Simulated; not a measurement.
One change: `BC#CN` becomes `NC#C[SiH3]`.

PBE0-D4/def2-TZVP geometries, multiplicity 1. Each molecule was computed in one conformer, which needn't be the lowest.

```tsv
property	`BC#CN`
HOMO–LUMO gap (B3LYP/def2-TZVPP) / eV	5.50
size of the dipole moment (PBE/def2-TZVPP) / D	4.58
LUMO energy (ωB97M-V/def2-TZVPP) / eV	0.76
HOMO energy (PBE0/def2-TZVPP) / eV	-7.06
HOMO energy (PBE/def2-TZVPP) / eV	-5.99
LUMO energy (PBE/def2-TZVPP) / eV	-2.04
```

(1) What does the change do to each property? (An estimate is asked.)

## Answers

(1) The calculation gave: 
| property | `NC#C[SiH3]` | shift |
| --- | --- | --- |
| HOMO–LUMO gap (B3LYP/def2-TZVPP) / eV | 6.42 | 0.92 |
| size of the dipole moment (PBE/def2-TZVPP) / D | 3.01 | -1.57 |
| LUMO energy (ωB97M-V/def2-TZVPP) / eV | 1.99 | 1.23 |
| HOMO energy (PBE0/def2-TZVPP) / eV | -6.63 | 0.43 |
| HOMO energy (PBE/def2-TZVPP) / eV | -5.44 | 0.55 |
| LUMO energy (PBE/def2-TZVPP) / eV | -0.73 | 1.31 |

With PBE0 the HOMO rises by 0.43 eV and the LUMO rises by 1.38 eV, so the gap widens by about 0.95 eV. PBE moves the HOMO by 0.55 eV and ωB97M-V by 0.38 eV. The zero-point energy changes by 11.2 kJ/mol with +3 modes. Dipoles are sizes alone; their direction can turn.

B3LYP here is the variant with VWN-RPA as its local correlation; programs differ in this.

Positive LUMOs are unbound, so they and the gaps depend on the basis.

Wall-clock times of runs on species here (8 to 9 atoms): PBE0-D4/def2-TZVPP single point (2 runs), 1.6 to 2.8 s each; B97M-V/def2-TZVPP single point (2 runs), 4.9 to 9.5 s each; PBE0-D4/def2-TZVP relaxation (2 runs), 14 to 18 s each; PBE0-D4/def2-TZVP vibrational analysis (2 runs), 57 s to 2 min each. They ran on 2 threads of Arm Neoverse V1 or Arm Neoverse V2. The hosts were shared with other jobs. The program was a development build.
